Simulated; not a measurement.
Results of a calculation; reference values are marked as such.
Correlation energies from several functionals, in hartree. Species: Ar3+ [Ne] 3s2 3p3; Li2+ 1s1; Pb2+ [Hg]; Mt4+ [Rn] 5f14 6d5; Ag [Kr] 4d10 5s1. Level of theory: non-relativistic Kohn-Sham, LDA (Slater exchange, Perdew-Wang correlation), spin-polarised, spherical densities, point nucleus (a radial shooting solver on a logarithmic mesh with Libxc functionals). Every spin shell is full or empty, so the densities are truly spherical. Functionals are evaluated on that one density, not self-consistently.

functional      Ar3+        Li2+     Pb2+     Mt4+       Ag
PW92         -1.2297   -0.034012  -8.4606  -11.601  -4.4411
VWN5         -1.2361   -0.033947  -8.4950  -11.646  -4.4608
PZ           -1.2231   -0.034136  -8.4682  -11.611  -4.4386
Chachiyo     -1.2054   -0.033672  -8.3698  -11.485  -4.3808
PBE         -0.56355  -0.0061751  -4.9789  -7.0139  -2.4714
P86         -0.64493   0.0043872  -5.5922  -7.8328  -2.8005
PW91        -0.62542  -0.0076928  -5.3422  -7.5012  -2.6694
OP (B88)    -0.59362           0  -4.3142  -5.8286  -2.2946
revTPSS     -0.58322           0  -5.0177  -7.0501  -2.5033
r2SCAN      -0.57002           0  -5.0277  -7.0541  -2.4910

Cost: 5 timed runs behind this took 0.09 to 0.49 s of wall time each (median 0.31 s), on one thread (processor not recorded).
